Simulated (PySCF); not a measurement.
Two species compared at the same levels of theory.

First species: C6H7OP.
Structure used (GFN2-xTB), in Å, numbered top down from 1:
```xyz
15
C6H7OP angstrom
O      3.6996    0.4858    1.2902
C      3.0501   -0.1952    0.6072
P      2.3148   -1.2727   -0.3944
C      0.6384   -0.5948   -0.2698
C     -0.4181   -1.1221   -0.8859
C     -1.6749   -0.3738   -0.5713
C     -1.1755    0.9053    0.1238
C      0.2640    0.5990    0.5679
H     -0.4131   -1.9920   -1.5193
H     -2.3041   -0.9725    0.0936
H     -2.2564   -0.1573   -1.4683
H     -1.8088    1.1885    0.9622
H     -1.1699    1.7297   -0.5894
H      0.3144    0.3364    1.6283
H      0.9350    1.4437    0.4033
```

Second species: C₄H₅ClF₂O.
SMILES: `C[C@@H](F)[C@H](F)C(=O)Cl`

Levels: wB97X-D/def2-SVPD for HOMO energy, LUMO energy, HOMO–LUMO gap and static isotropic polarisability; TDDFT wB97X-D/def2-SVPD for lowest singlet excitation; TDA wB97X-D/def2-SVPD for lowest triplet excitation (Tamm–Dancoff). Geometries: GFN2-xTB. Each structure is a single optimised conformer of the isolated species, non-relativistic unless stated; the electronic structure was computed with PySCF and density fitting.

Dipoles, sizes and rotational constants follow the conformer. The torsions of the flexible species, by atom-mapped SMILES:
- `[CH3:1][C@@H:2]([F:3])[C@H:4]([F:5])[C:6](=[O:7])[Cl:8]`: C1–C2–C4–F5 75°, C2–C4–C6–O7 102°

The conformers of `O=C=PC1=CCCC1` aren't listed.

```json
{"property": "HOMO energy", "column X": "-7.91 eV", "column Y": "-10.85 eV"}
{"property": "LUMO energy", "column X": "-0.06 eV", "column Y": "0.12 eV"}
{"property": "HOMO–LUMO gap", "column X": "7.85 eV", "column Y": "10.97 eV"}
{"property": "lowest singlet excitation", "column X": "2.65 eV", "column Y": "5.04 eV"}
{"property": "lowest triplet excitation (Tamm–Dancoff)", "column X": "2.36 eV", "column Y": "4.54 eV"}
{"property": "static isotropic polarisability", "column X": "97.4 au", "column Y": "65.8 au"}
```

(1) Which column belongs to which species?

(2) How does each property change from the first species to the second?

Results:

(1) Column X is the first species and column Y the second. The first has 15 atoms and 66 electrons, the second 13 and 72.

(2) HOMO energy -2.94 eV; LUMO energy +0.18 eV; HOMO–LUMO gap +3.12 eV; lowest singlet excitation +2.39 eV; lowest triplet excitation (Tamm–Dancoff) +2.18 eV; static isotropic polarisability -31.6 au.

On the first: In wavenumbers S1 is 21400 cm⁻¹ (1 eV = 8065.54 cm⁻¹). The polarisability is 14.43 Å³ as a volume (1 au = 0.148185 Å³), or 1.48 au for each of the 66 electrons.

On the second: In wavenumbers S1 is 40600 cm⁻¹ (1 eV = 8065.54 cm⁻¹). The vertical singlet–triplet gap S1 − T1 is 0.50 eV (TDDFT singlet less Tamm–Dancoff triplet; S1: HOMO→LUMO, weight 0.95; T1: HOMO→LUMO, weight 0.94).

Timing: of two timed runs behind this (TDDFT wB97X-D/def2-SVPD; inputs of 13 to 15 atoms), the shorter took 46 s of wall time and the longer 1.7 min, on one thread of Arm Neoverse V1 (where recorded). Some hosts were shared, so the times are rough.
